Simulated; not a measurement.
`FC[NH][ZnH]` and `C[SiH2]NCF` differ in one atom or group.

PBE0-D4/def2-TZVP geometries, multiplicity 1. Each molecule was computed in one conformer, which needn't be the lowest.

Scalar relativity is left out up to krypton.

| property | `FC[NH][ZnH]` |
| --- | --- |
| LUMO energy (PBE/def2-TZVPP) / eV | -1.36 |
| size of the dipole moment (PBE/def2-TZVPP) / D | 1.74 |
| LUMO energy (ωB97M-V/def2-TZVPP) / eV | 0.71 |
| HOMO–LUMO gap (PBE/def2-TZVPP) / eV | 4.58 |
| HOMO–LUMO gap (PBE0/def2-TZVPP) / eV | 6.66 |
| LUMO energy (PBE0/def2-TZVPP) / eV | -0.61 |

Question: Give the same properties after the change, and the shifts. (Estimate.)

Answer: The calculation gave: 
```json
{"property": "LUMO energy (PBE/def2-TZVPP) / eV", "`C[SiH2]NCF`": "-0.09", "shift": "1.27"}
{"property": "size of the dipole moment (PBE/def2-TZVPP) / D", "`C[SiH2]NCF`": "1.69", "shift": "-0.05"}
{"property": "LUMO energy (ωB97M-V/def2-TZVPP) / eV", "`C[SiH2]NCF`": "2.18", "shift": "1.47"}
{"property": "HOMO–LUMO gap (PBE/def2-TZVPP) / eV", "`C[SiH2]NCF`": "6.13", "shift": "1.55"}
{"property": "HOMO–LUMO gap (PBE0/def2-TZVPP) / eV", "`C[SiH2]NCF`": "8.34", "shift": "1.68"}
{"property": "LUMO energy (PBE0/def2-TZVPP) / eV", "`C[SiH2]NCF`": "0.72", "shift": "1.33"}
```

With PBE0 the HOMO falls by 0.33 eV and the LUMO rises by 1.33 eV, so the gap widens by about 1.66 eV. PBE moves the HOMO by -0.28 eV and ωB97M-V by -0.31 eV. Dipoles are sizes alone; their direction can turn.

Positive LUMOs are unbound, so they and the gaps depend on the basis.

Wall-clock times of runs on species here (8 to 13 atoms): PBE0-D4/def2-TZVPP single point (2 runs), 1.3 to 3.6 s each; wB97M-V/def2-TZVPP single point (2 runs), 4.2 to 14 s each; PBE0-D4/def2-TZVP relaxation (2 runs), 15 to 48 s each. They ran on 4 threads of Arm Neoverse V1 or Intel Xeon Platinum 8581C. The hosts were shared with other jobs. The program was a development build.
